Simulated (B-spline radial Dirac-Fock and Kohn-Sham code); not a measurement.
The M4-N67N67 Auger spectrum of Fr⁺

System: Fr⁺, configuration [Xe] 4f14 5d10 6s2 6p6, inside a Watson sphere of charge -1 and radius 1.6 Å (a model of the Madelung potential; inside it an electron's potential energy is raised by 9.0 eV).

Input file task.json (cfg lists n, l and occupation; rrms is the nuclear radius in fm):

```json
{"items": [{
  "Z": 87,
  "q": 1,
  "cfg": [[1, 0, 2], [2, 0, 2], [2, 1, 6], [3, 0, 2], [3, 1, 6], [3, 2, 10], [4, 0, 2], [4, 1, 6], [4, 2, 10], [4, 3, 14], [5, 0, 2], [5, 1, 6], [5, 2, 10], [6, 0, 2], [6, 1, 6]],
  "A": 223,
  "rrms": 5.6951,
  "watson": [-1, 1.6],
  "do": ["binding", "quiet", "double"]
}]}
```

Command: `python xray_run.py task.json out`

Method: ΔSCF Dirac-Fock with Breit, self-energy and vacuum polarisation, finite nucleus, configuration average. Computed with a radial finite-basis atomic code. The two-hole levels come from diagonalising the Coulomb interaction among the jj configurations; intensities are independent-particle Coulomb rates. Kinetic energies are from the vacuum level. Electron correlation is not included.

```tsv
kinetic energy (eV)	J	leading jj holes (weight)	leading LS term (weight)	intensity (%)
2562.2	0	N6N6 (0.88)	¹S0 (0.77)	0.8
2573.2	2	N6N6 (0.86)	¹D2 (0.49)	4.0
2577.0	1	N6N7 (1.00)	³P1 (1.00)	0.5
2577.9	4	N6N6 (0.98)	³H4 (0.62)	20.5
2578.3	6	N6N7 (0.96)	¹I6 (0.97)	50.7
2580.0	2	N6N7 (0.78)	³P2 (0.56)	1.4
2580.0	0	N7N7 (0.88)	³P0 (0.77)	0.0
2584.2	3	N6N7 (1.00)	³F3 (1.00)	2.6
2584.6	4	N6N7 (0.98)	³F4 (0.35)	7.4
2586.2	5	N6N7 (1.00)	³H5 (1.00)	11.1
2587.3	2	N7N7 (0.90)	¹D2 (0.49)	0.2
2591.7	4	N7N7 (1.00)	³F4 (0.60)	0.2
2593.1	6	N7N7 (0.96)	³H6 (0.97)	0.6
```

The strongest line, by its leading LS label ¹I6, lies at 2578.3 eV. The mean weight of the leading component is 0.94 in jj and 0.74 in LS coupling, so jj labels describe these levels better.
